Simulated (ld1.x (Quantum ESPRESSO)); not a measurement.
# Pseudopotential generation for iodine: ultrasoft, LDA (PZ), scalar-relativistic.

```
Element                 : iodine (I)
Generator               : ld1.x (Quantum ESPRESSO) 7.5
Type                    : ultrasoft
Functional              : LDA (PZ)
Relativity              : scalar-relativistic
Frozen core             : [Ar] 3d10
Valence charge          : 25
Reference configuration : 4s2 4p6 4d10 5s2 5p5
Partial waves           : 4s (bound): rcut 1.20, rcutus 1.50 bohr; 5s (bound): rcut 1.20, rcutus 1.50 bohr; 4p (bound): rcut 1.45, rcutus 1.50 bohr; 5p (bound): rcut 1.45, rcutus 1.50 bohr; 4d (bound): rcut 1.25, rcutus 1.35 bohr; 4d channel at -3.25 Ry: rcut 1.25, rcutus 1.35 bohr; 4f channel at 0.15 Ry: rcut 1.00, rcutus 1.20 bohr; 4f channel at 1.95 Ry: rcut 1.00, rcutus 1.20 bohr
Local potential         : all-electron potential smoothed inside 1.10 bohr (lloc = -2)
Core correction         : none
Augmentation charge     : PSQ, radius 0.75 bohr
```

(1) Does this generation succeed?

## Answers

(1) No. ld1.x (Quantum ESPRESSO) 7.5 stopped with "chargeps: negative rho": the spherical valence density built from the smooth waves and the augmentation charge turned negative at some radius.

The calculation behind this lasted 0.16 s of wall time on one thread (processor not recorded).
